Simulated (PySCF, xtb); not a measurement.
[(1R,2S)-2-fluorocyclopropyl]methanol (C₄H₇FO), SMILES C1[C@@H]([C@H]1CO)F.

GFN2-xTB (xtb 6.7.1) at its own geometry gives an orbital gap of 9.19 eV and a dipole moment of 0.94 D.

Geometry: PBE-D3(BJ)/def2-SVP. The values are those of a single conformer.

Question: What does PBE/def2-TZVP (PySCF) give? (Estimate from the structure and the level; the computed values follow.)

Answer: gap 6.30 eV (levels -6.30 and 0.00 eV), dipole 0.77 D.
